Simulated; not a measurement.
Species: Hs IV. Configuration: [Rn] 5f12 6d2 7s2 7p3 (not the ground configuration). Calculated with a radial shooting solver on a logarithmic mesh with Libxc functionals: Dirac Kohn-Sham, LDA (Slater exchange, Perdew-Wang correlation), spin-unpolarised, spherical densities, finite nucleus; open shells are shared between the two j in proportion to 2j + 1; Fermi nuclear charge, rms radius 5.97 fm (estimated from 0.836 A^(1/3) + 0.57 fm).

Normalised radial functions P(r) = r R(r) (large component), r in bohr:

r           6p3/2    7s1/2    7p3/2
0.001898   0.0085   0.0763   0.0037
0.002227   0.0111   0.0797   0.0049
0.002592   0.0144   0.0822   0.0063
0.003042   0.0189   0.0837   0.0083
0.003542   0.0243   0.0837   0.0106
0.004156   0.0315   0.0819   0.0137
0.004838   0.0400   0.0778   0.0175
0.005678   0.0512   0.0707   0.0224
0.00661    0.0641   0.0607   0.0280
0.007757   0.0804   0.0465   0.0351
0.009103   0.0997   0.0282   0.0436
0.0106     0.1206   0.0071   0.0527
0.01244    0.1447  -0.0183   0.0632
0.01448    0.1686  -0.0445   0.0736
0.01699    0.1927  -0.0721   0.0842
0.01978    0.2119  -0.0955   0.0926
0.02321    0.2241  -0.1134   0.0979
0.02702    0.2234  -0.1198   0.0975
0.03171    0.2040  -0.1111   0.0890
0.03721    0.1605  -0.0832   0.0700
0.04332    0.0944  -0.0387   0.0411
0.05083    0.0009   0.0227   0.0001
0.05918   -0.1022   0.0857  -0.0449
0.06945   -0.2079   0.1411  -0.0910
0.08085   -0.2816   0.1661  -0.1230
0.09487   -0.3024   0.1471  -0.1318
0.1104    -0.2471   0.0806  -0.1072
0.1296    -0.1055  -0.0287  -0.0450
0.1521     0.0950  -0.1446   0.0429
0.1771     0.2853  -0.2169   0.1256
0.2078     0.4078  -0.2104   0.1779
0.2419     0.3872  -0.1112   0.1666
0.2839     0.1989   0.0624   0.0815
0.3305    -0.0940   0.2267  -0.0481
0.3878    -0.4091   0.3120  -0.1838
0.4515    -0.5853   0.2541  -0.2532
0.5298    -0.5393   0.0527  -0.2187
0.6218    -0.2453  -0.2115  -0.0734
0.7238     0.1804  -0.4087   0.1214
0.8494     0.6372  -0.4581   0.3072
0.9889     0.9512  -0.3190   0.3938
1.16       1.0785  -0.0154   0.3448
1.351      1.0079   0.3312   0.1671
1.585      0.7969   0.6434  -0.1096
1.846      0.5509   0.8096  -0.3858
2.166      0.3198   0.8183  -0.6121
2.542      0.1567   0.6873  -0.7168
2.959      0.0669   0.4971  -0.6910
3.472      0.0222   0.2983  -0.5614
4.042      0.0062   0.1545  -0.3934
4.744      0.0012   0.0631  -0.2270
5.522      0.0002   0.0217  -0.1122
6.48       0.0000   0.0054  -0.0432
7.544      0.0000   0.0011  -0.0139
8.853      0.0000   0.0001  -0.0032

6p3/2: eigenvalue -91.344 eV, 4 radial nodes at r = 0.0509, 0.141, 0.316, 0.681 bohr, <r> = 1.27 bohr, 90 % of the charge inside 1.80 bohr. 7s1/2: eigenvalue -42.256 eV, 6 radial nodes at r = 0.0111, 0.0481, 0.125, 0.269, 0.547, 1.17 bohr, <r> = 2.16 bohr, 90 % of the charge inside 3.04 bohr. 7p3/2: eigenvalue -26.396 eV, 5 radial nodes at r = 0.0509, 0.141, 0.313, 0.660, 1.49 bohr, <r> = 2.85 bohr, 90 % of the charge inside 4.01 bohr.

The calculation behind this took 0.21 s (wall time) on one thread of Arm Neoverse V2. The host was shared with other jobs, which can slow a run.
